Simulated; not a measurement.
Reaction (ligand exchange at a B–C bond): `[F][Zn][CH2]BCl` + `N=C=O` → `O=C=NBCl` + `[CH3][Zn][F]`

Isolated molecules relaxed with PBE0-D4/def2-TZVP; ΔE leaves out vibrations. CCSD(T)/CBS adds triple-zeta CCSD(T) − MP2 to the extrapolated MP2 energy (def2 sets, frozen cores). This one scheme is used for every species. DFT in def2-TZVPP. B3LYP here is the variant with VWN-RPA as its local correlation; programs differ in this. Scalar relativity is left out up to krypton. One conformer a species, not always the lowest.

`[F][Zn][CH2]BCl`:

Cartesian coordinates in Å:
```
F -1.209 1.514 -2.634
Zn -0.338 0.627 -1.403
C 0.679 -0.373 -0.089
B -0.114 -0.113 1.179
Cl -1.446 -1.169 1.651
H 0.681 -1.398 -0.468
H 1.674 0.077 -0.119
H 0.074 0.834 1.883
```

`N=C=O`:

```xyz
4

N    -0.345   -0.054    0.681
C     0.405    0.127   -0.248
O     1.219    0.347   -1.046
H    -1.278   -0.420    0.613
```

`O=C=NBCl`:

```xyz
6

O    -1.463    0.789    2.037
C    -0.848    0.275    1.200
N    -0.233   -0.341    0.372
B     0.567   -0.386   -0.782
Cl    1.036    1.086   -1.605
H     0.940   -1.424   -1.222
```

`[CH3][Zn][F]`:

Cartesian coordinates in Å:
```
C 0.453 -0.471 0.349
Zn -0.717 0.745 -0.553
F -1.791 1.860 -1.380
H 1.002 0.047 1.138
H -0.119 -1.284 0.799
H 1.171 -0.897 -0.353
```

| level | ΔE (kJ/mol) |
| --- | --- |
| r2SCAN-D4 | -70.7 |
| B2PLYP | -74.9 |
| PBE | -71.5 |
| r2SCAN | -71.0 |
| PBE0 | -69.7 |
| B3LYP | -79.0 |
| MP2/def2-TZVPP | -68.4 |
| CCSD/CBS(def2) | -67.7 |

Q: What does CCSD(T)/CBS give? (Best estimate.)

A: the program gave: -66.4 kJ/mol. The listed levels differ from it by -4.3, -8.5, -5.1, -4.6, -3.3, -12.6, -2.0, -1.3 kJ/mol.

Largest T1 diagnostic among the species: 0.018.

In def2-TZVPP, CCSD(T) changes the Hartree–Fock value by +12.2 kJ/mol (the triples alone add +1.3 kJ/mol) and MP2 by +9.9 kJ/mol. The D4 term adds +3.2 kJ/mol with B3LYP and +1.6 kJ/mol with PBE0; it sums over pairs of atoms, weighted by their polarisabilities, and B3LYP, whose exchange is more repulsive, gets the larger term.

Wall-clock times of runs on species here (4 to 8 atoms): PBE0-D4/def2-TZVPP single point (4 runs), 0.75 to 4 s each on 2 to 4 threads; r2SCAN-D4/def2-TZVPP single point (4 runs), 1.4 to 6 s each on 2 to 4 threads; CCSD(T)/def2-TZVPP single point (2 runs), 3.2 to 18 s each on 2 threads; PBE0-D4/def2-TZVP vibrational analysis (3 runs), 15 to 47 s each on 2 to 4 threads; PBE0-D4/def2-TZVP relaxation (4 runs), 5.5 to 38 s each on 2 to 4 threads. They ran on Arm Neoverse V1 or Intel Xeon 6975P-C (where recorded). Some hosts were shared with other jobs. The program was a development build.
